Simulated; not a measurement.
The gradient vanishes at this geometry of GeI4 (point group D4h).

```xyz
5

Ge     0.0000     0.0000     0.0000
I      2.5919     0.0000     0.0000
I      0.0000     2.5919     0.0000
I     -2.5919     0.0000     0.0000
I      0.0000    -2.5919     0.0000
```
Charge 0, spin multiplicity 1.

Question: A frequency calculation with PBE0/def2-TZVP with def2 ECPs, restricted follows. What does it show?

Answer: First-order saddle, 52i cm⁻¹. Vibrational wavenumbers (cm⁻¹): 52i, 100, 100, 102, 111, 121, 149, 246, 246. The lowest imaginary mode moves mainly I2, I3, I4, I5. Stepping along it and relaxing lowers the energy by 50.8 kcal/mol: the bonds are kept, in a shape that is tetrahedral (that point against this one: Ge–I 2.51 against 2.59 Å; sorted bond angles differing by up to 71°), and the point group is then Td (minimum).
